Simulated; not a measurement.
Computed order of ionisation of oganesson. At each step one electron was removed from each of the four highest sub-shells of the ion before, moves of one valence electron (up to charge 6) and the configuration listed by NIST were tried, and the lowest configuration was kept. All-electron calculation, Dirac Kohn-Sham, PBE, spin-unpolarised, spherical densities, finite nucleus; Fermi nuclear charge, rms radius of each element as measured or else 0.836 A^(1/3) + 0.57 fm. Program: a radial shooting solver on a logarithmic mesh with Libxc functionals. Sub-shells are occupied by j as written (lower j first in brackets).

species,lowest configuration found,margin to the next tried (eV),IE (eV)
Og14+,"[Rn] 5f14 6d(3/2: 4, 5/2: 0)",9.720,254.13
Og15+,"[Rn] 5f14 6d(3/2: 3, 5/2: 0)",65.272,274.48
Og16+,"[Rn] 5f14 6d(3/2: 2, 5/2: 0)",66.198,295.14
Og17+,"[Rn] 5f14 6d(3/2: 1, 5/2: 0)",67.121,316.11
Og18+,[Rn] 5f14,68.037,406.33
Og19+,"[Hg] 5f14 6p(1/2: 2, 3/2: 3)",77.358,429.81
Og20+,"[Hg] 5f14 6p(1/2: 2, 3/2: 2)",80.833,453.52
Og21+,"[Hg] 5f14 6p(1/2: 2, 3/2: 1)",84.416,477.48
Og22+,"[Hg] 5f14 6p(1/2: 2, 3/2: 0)",88.101,593.55
Og23+,"[Hg] 5f(5/2: 6, 7/2: 7) 6p(1/2: 2, 3/2: 0)",3.726,628.68
Og24+,"[Hg] 5f(5/2: 6, 7/2: 7) 6p(1/2: 1, 3/2: 0)",1.094,657.55
Og25+,"[Hg] 5f(5/2: 6, 7/2: 7)",4.051,693.75
Og26+,"[Hg] 5f(5/2: 6, 7/2: 6)",11.363,731.38
Og27+,"[Hg] 5f(5/2: 6, 7/2: 5)",11.619,769.55

Spin polarisation and multiplet splitting are left out, so open shells lie too high by an amount that depends on their filling.

Cost: 15 timed runs behind this needed 0.18 to 0.33 s of wall time each (median 0.25 s), on one thread (processor not recorded).
